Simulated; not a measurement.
C₉H₁₆B⁻, a doped cluster cut from the lattice of diamond (B on a surface site), 26 atoms. Hardware: 2 threads of AMD EPYC 7R13 on a shared host and a share (18 GiB) of an NVIDIA H100 80GB HBM3.

Correlated methods freeze 10 core orbitals. Single mean-field runs in def2-TZVP are fitted with def2-universal-jkfit.

Task: How many basis functions does each of these runs have, and roughly what does it cost? LDA (SPW92)/def2-TZVP, charge 0 doublet at the geometry of the charge -1 singlet, energy, from earlier orbitals; CCSD(T)/def2-TZVP, charge -1 singlet, energy, from earlier orbitals; PBE0-D4/def2-TZVP, charge -1 singlet, energy and forces, from earlier orbitals; PBE-D4/def2-SVP, charge -1 singlet, relaxation, 3 steps; PBE-D4/def2-TZVP, charge 0 doublet at the geometry of the charge -1 singlet, energy, from earlier orbitals; PBE-D4/def2-SVP, charge -1 singlet, energy, from earlier orbitals; PBE0-D4/def2-SVP, charge -1 singlet, energy, from earlier orbitals; HF/STO-3G, charge -1 singlet, energy; PBE-D4/def2-TZVP, charge -1 triplet at the geometry of the charge -1 singlet, energy, from earlier orbitals; PBE0-D4/def2-TZVP, charge -1 triplet at the geometry of the charge -1 singlet, energy; HF/def2-TZVP, charge -1 singlet, energy, from earlier orbitals; B3LYP-D4/6-31G, charge -1 singlet, energy.

Result: Other jobs shared the machine, so times can vary by a factor of up to 3. A dash marks memory too small to be measured apart from the calling script's.

| run | functions | fitting or Cholesky vectors | wall time | peak host memory (GiB) |
| --- | --- | --- | --- | --- |
| HF/STO-3G, charge -1 singlet, energy | 66 | 958 | 2.1 s | – |
| HF/def2-TZVP, charge -1 singlet, energy, from earlier orbitals | 406 | 1038 | 2.2 s | 0.78 |
| B3LYP-D4/6-31G, charge -1 singlet, energy | 122 | 1781 | 2.9 s | 0.8 |
| LDA (SPW92)/def2-TZVP, charge 0 doublet at the geometry of the charge -1 singlet, energy, from earlier orbitals | 406 | 1038 | 3.5 s | 0.84 |
| PBE-D4/def2-TZVP, charge 0 doublet at the geometry of the charge -1 singlet, energy, from earlier orbitals | 406 | 1038 | 4.2 s | 0.88 |
| PBE-D4/def2-TZVP, charge -1 triplet at the geometry of the charge -1 singlet, energy, from earlier orbitals | 406 | 1038 | 4.8 s | 0.93 |
| PBE-D4/def2-SVP, charge -1 singlet, energy, from earlier orbitals | 220 | 2504 | 5.5 s | 0.86 |
| PBE0-D4/def2-TZVP, charge -1 singlet, energy and forces, from earlier orbitals | 406 | 1038 | 5.5 s | 0.9 |
| PBE0-D4/def2-SVP, charge -1 singlet, energy, from earlier orbitals | 220 | 2504 | 6 s | 0.85 |
| PBE0-D4/def2-TZVP, charge -1 triplet at the geometry of the charge -1 singlet, energy | 406 | 1038 | 9 s | 0.95 |
| PBE-D4/def2-SVP, charge -1 singlet, relaxation, 3 steps | 220 | 2504 | 9.5 s | 0.87 |
| CCSD(T)/def2-TZVP, charge -1 singlet, energy, from earlier orbitals | 406 | 2799 | 23 s | 2.2 |
